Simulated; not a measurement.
`C#[C][GeH2][SbH2]` + `CC(F)Cl` → `C#CC(C)(F)Cl` + `[GeH3][SbH2]`  (formal exchange of groups at a C–Ge bond)

Computed with an electronic-structure code on PBE0-D4/def2-TZVP structures; ΔE is electronic, products minus reactants. CCSD(T)/CBS is the MP2 limit (def2-TZVPP, def2-QZVPP) plus CCSD(T) − MP2 in def2-TZVPP, frozen cores. DFT in def2-TZVPP. Elements past krypton have def2 core potentials. For Ge, Sb outer-core shells are correlated without core-valence functions, which leaves a few kJ/mol of doubt a bond. Scalar relativity is left out up to krypton.

| level | ΔE (kJ/mol) |
| --- | --- |
| r2SCAN-D4 | 48.9 |
| B2PLYP | 55.5 |
| SCS-MP2/def2-TZVPP | 59.1 |
| CCSD/CBS(def2) | 58.9 |

(1) What does CCSD(T)/CBS give? (Best estimate.)

Largest T1 diagnostic among the species: 0.013.

Answers

(1) Computed: +57.4 kJ/mol. The listed levels differ from it by -8.5, -1.9, 1.7, 1.5 kJ/mol.

From PBE to PBE0 (25 % exact exchange), in def2-TZVPP and without D4, ΔE moves by +3.8 kJ/mol. In def2-TZVPP, CCSD(T) changes the Hartree–Fock value by −7.6 kJ/mol (the triples alone add −1.5 kJ/mol) and MP2 changes it by −6.9 kJ/mol.

CCSD(T)/CBS has its own doubt, a few kJ/mol and more with outer-core shells, so smaller differences from it don't rank the levels.

Wall times of runs on species here (7 to 10 atoms): PBE0-D4/def2-TZVPP single point (4 runs), 2 to 2.9 s each; PBE0-D4/def2-TZVP vibrational analysis (3 runs), 70 s to 2.2 min each. They ran on 2 to 4 threads of various AMD EPYC and Arm Neoverse processors (where recorded). Some hosts were shared, so the times are rough. The program was a development build.
